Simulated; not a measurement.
One composition, many first guesses: ZrBr3, drawn as [Br][Zr]([Br])[Br]. Multiplicity 2 throughout.

Atoms are numbered as in this geometry, which each start damages in one way:

```xyz
4

Zr    -0.3302     0.3263     0.6737
Br    -1.6832    -1.4705    -0.4275
Br     0.1088     1.9005    -1.2229
Br     1.9046    -0.7564     0.9767
```
Charge 0, spin multiplicity 2.

Level of theory: PBE/def2-TZVP with def2 ECPs, unrestricted.

|  | start | first stationary point | final structure | point group | ΔE (kcal/mol) |
|---|---|---|---|---|---|
| A | all coordinates scaled by 0.88 | minimum | same bonds | D3h | 0.0 |
| B | bond Zr1-Br2 stretched by 1.4 A | minimum | same bonds | D3h | 0.0 |
| C | all coordinates scaled by 1.25 | minimum | same bonds | D3h | 0.0 |
| D | positions of Zr1 and Br4 exchanged | minimum | same bonds | D3h | 0.0 |

ΔE is the electronic energy of the final structure above the lowest one found. Bonds are judged by distance (1.2 times the sum of covalent radii, 1.32 for bridging hydrogen, 1.5 where pieces are held stiffly; atoms across a flat four-ring of two O, N, S or halogen bridges, and doubly bridged s-block atoms, are not joined). An optimiser finds the nearest stationary point, so a lower structure may exist.
Spin–orbit coupling is left out, which matters for heavy atoms. The multiplicity was held at 2; other spin states were not compared, and one may lie lower.
